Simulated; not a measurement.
Consider the substitution at a C–C bond: `CC1SB1F` + `OC([SiH3])S` → `CSC(O)[SiH3]` + `FB1CS1`.

Calculated with an electronic-structure code (gas phase, PBE0-D4/def2-TZVP geometries, no zero-point term in ΔE). CBS: MP2 limit from def2 TZ/QZ plus the TZ coupled-cluster correction, frozen cores. DFT in def2-TZVPP. Each species was taken in one conformer, which may not be the lowest.

`CC1SB1F`:

Z-matrix (Å, degrees):
```
C
C 1 1.504
H 1 1.095 2 109.3
H 1 1.093 2 111.7 3 -119.2
H 1 1.091 2 111.6 3 119.4
S 2 1.919 1 116.8 3 -167.3
B 2 1.524 1 124.6 3 -97.3
H 2 1.089 1 114.1 3 62.6
F 7 1.309 2 145.8 1 74.8
```

`OC([SiH3])S`:

Cartesian coordinates in Å:
```
O 0.212 -1.420 0.860
C -0.401 -0.408 0.076
Si 0.674 1.159 -0.054
S -0.668 -1.007 -1.593
H 0.411 -1.051 1.727
H -1.381 -0.135 0.488
H -0.132 2.309 -0.535
H 1.825 0.913 -0.958
H 1.178 1.448 1.319
H -1.718 -1.806 -1.329
```

`CSC(O)[SiH3]`:

```xyz
13

C    -0.083    0.265   -2.365
S     0.401   -0.826   -1.017
C    -0.052    0.170    0.390
O     0.839    1.273    0.512
Si   -0.023   -0.957    1.924
H     0.445    1.215   -2.288
H    -1.162    0.430   -2.368
H     0.204   -0.229   -3.293
H    -1.080    0.525    0.225
H     0.561    1.803    1.267
H    -0.060   -0.064    3.117
H     1.224   -1.760    1.952
H    -1.214   -1.844    1.944
```

`FB1CS1`:

```xyz
6

F    -0.091   -1.210    1.736
B     0.116   -0.644    0.576
C    -0.185    0.553   -0.315
S     0.950   -0.833   -0.943
H     0.326    1.503   -0.186
H    -1.116    0.630   -0.869
```

Problem. Is it downhill or uphill in electronic energy at CCSD(T)/CBS, and by how much? (An estimate is asked.)

Solution. The program gave: Uphill: ΔE = +0.06 eV.

Problem. What do these levels give: PBE-D4, r2SCAN-D4, PBE0-D4, ωB97X-V, ωB97M-V, B2PLYP, PBE, PBE0, MP2/def2-TZVPP, MP2/def2-QZVPP, HF/CBS(def2), MP2/CBS(def2)? (Estimate.)

Solution. Computed: PBE-D4 0.05, r2SCAN-D4 0.05, PBE0-D4 0.06, ωB97X-V 0.05, ωB97M-V 0.05, B2PLYP 0.06, PBE 0.06, PBE0 0.06, MP2/def2-TZVPP 0.07, MP2/def2-QZVPP 0.06, HF/CBS(def2) 0.07, MP2/CBS(def2) 0.05 eV.

Largest T1 diagnostic among the species: 0.014.

Wall times of runs on species here (6 to 13 atoms): PBE-D4/def2-TZVPP single point (4 runs), 2 to 3.7 s each on 2 to 4 threads; r2SCAN-D4/def2-TZVPP single point (4 runs), 3.9 to 7 s each on 2 to 4 threads; B97M-V/def2-TZVPP single point (3 runs), 7 to 15 s each on 2 threads; wB97M-V/def2-TZVPP single point (4 runs), 8 to 17 s each on 2 to 4 threads; PBE0-D4/def2-TZVP relaxation (4 runs), 20 to 49 s each on 2 to 4 threads; PBE0-D4/def2-TZVP vibrational analysis (3 runs), 62 s to 3.2 min each on 2 threads. They ran on Arm Neoverse V1 or Arm Neoverse V2. The hosts were shared with other jobs. The program was a development build.
